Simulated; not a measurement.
`CO[SiH](Cl)C#N` + H–F → `CO[SiH](F)C#N` + HCl at 600 K and 1 bar (ligand exchange at the Si–Cl bond).

Isolated molecules relaxed with PBE0-D4/def2-TZVP; ΔE leaves out vibrations. CCSD(T)/CBS adds triple-zeta CCSD(T) − MP2 to the extrapolated MP2 energy (def2 sets, frozen cores). This one scheme is used for every species. One conformer a species, not always the lowest.

```
         species  CCSD(T)/CBS energy (Eh)  H − E (kJ/mol)  S (J/(mol·K))
`CO[SiH](Cl)C#N`               -957.32533           228.1          469.6
             H–F               -100.39570            42.3          194.0
 `CO[SiH](F)C#N`               -597.35672           229.7          456.9
             HCl               -460.38127            35.4          207.2
```

H − E and S are ideal-gas, rigid-rotor, harmonic terms from PBE0-D4/def2-TZVP, for one conformer and one mirror image of each species. 1 Eh = 2625.50 kJ/mol, R = 8.31446 J/(mol·K).

Q: By hand: ΔE, ΔH, ΔS and ΔG.

A: ΔE = (-597.35672) + (-460.38127) − (-957.32533) − (-100.39570) = -0.01696 Eh = -44.5 kJ/mol. Δ(H − E) = 229.7 + 35.4 − 228.1 − 42.3 = -5.3, so ΔH = -49.8 kJ/mol. ΔS = 456.9 + 207.2 − 469.6 − 194.0 = 0.5 J/(mol·K). ΔG = -49.8 − 600 × (0.5)/1000 = -50.1 kJ/mol.

Q: By hand: the equilibrium constant, and the temperature at which ΔG would vanish if ΔH and ΔS stayed fixed.

A: log₁₀ K = −ΔG/(RT ln 10) = 4.4. ΔH and −TΔS have one sign here, so there is no such temperature. One of them is within its doubt of zero, so this could turn.

The number of gas molecules stays the same, so ΔS is small and ΔH decides. A doubt of 5 kJ/mol in ΔE shifts log₁₀ K by 0.4 here. Other conformers and mirror images would add mixing entropy, several J/(mol·K) or more a flexible species. These are equilibria of isolated gas molecules and say nothing of rates. Largest T1 diagnostic: 0.013 (customary marks: 0.02 for closed shells, 0.045 for open ones).

Wall times of runs on species here (2 to 10 atoms): PBE0-D4/def2-TZVP relaxation (4 runs), 0.65 to 60 s each; PBE0-D4/def2-TZVP vibrational analysis (4 runs), 1.2 s to 3 min each. They ran on 2 to 4 threads of Arm Neoverse V1 (where recorded). Some hosts were shared with other jobs. The program was a development build.
